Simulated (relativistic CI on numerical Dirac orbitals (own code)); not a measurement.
Fr¹²⁺: q coefficients and field-shift factors

Calculated at this level of theory: Dirac-Coulomb-Breit CI, KLI orbitals optimised for each configuration, derivatives by finite differences, unscaled Slater integrals, QED left out (own radial code, finite nucleus).

CI space (outside the closed core [Kr] 4d10 4f14): 5s2 5p6 5d7, 5s2 5p6 5d6 5f, 5s2 5p6 5d6 6s, 5s2 5p5 5d8, 5s2 5p6 5d5 6s2, 5s2 5p4 5d9, 5s 5p6 5d8, 5s2 5p6 5d6 6d. Levels of other configurations are missing.

With x = (α/α₀)² − 1 an excitation energy changes as ω = ω₀ + qx; K = 2q/ω₀ is the relative enhancement. Terms are leading LS components, so labels can repeat. The field-shift factor is F = δν/δ⟨r²⟩ for the transition from the lowest level.

Lowest level 5s2 5p6 5d7 4F_9/2.

```tsv
Level	ω₀ (cm⁻¹)	q (cm⁻¹)	K	F (GHz/fm²)
5s2 5p6 5d7 2P_3/2	16685	-988.6	-0.118	0.168
5s2 5p6 5d7 2D_5/2	23953	4411	0.368	1.48
5s2 5p6 5d7 4F_7/2	39448	43250	2.19	4.42
5s2 5p6 5d7 4F_3/2	52241	43830	1.68	5.49
5s2 5p6 5d7 2G_9/2	53894	40030	1.49	4.41
5s2 5p6 5d7 4P_5/2	54900	45130	1.64	5.91
5s2 5p6 5d7 4P_1/2	58653	42330	1.44	4.71
5s2 5p6 5d7 2H_11/2	67314	41420	1.23	4.77
5s2 5p6 5d7 2G_7/2	71740	45930	1.28	5.98
5s2 5p6 5d7 2F_5/2	81927	38450	0.939	6.31
5s2 5p6 5d7 4F_5/2	93090	82440	1.77	9.2
5s2 5p6 5d7 4F_3/2	94310	80320	1.7	9.44
5s2 5p6 5d7 2P_1/2	104473	86630	1.66	8.85
```

At this charge energies of transitions that change n are usually good to better than 1 %, and those within a shell (Δn = 0) to a few per cent. Terms inside the open d or f shell come out 10 to 20 % too wide with unscaled integrals. Levels and lines within the n = 5 or 6 shells can be off by up to 10 % or somewhat more, and those that change n by about 2 %, since core polarisation is missing.
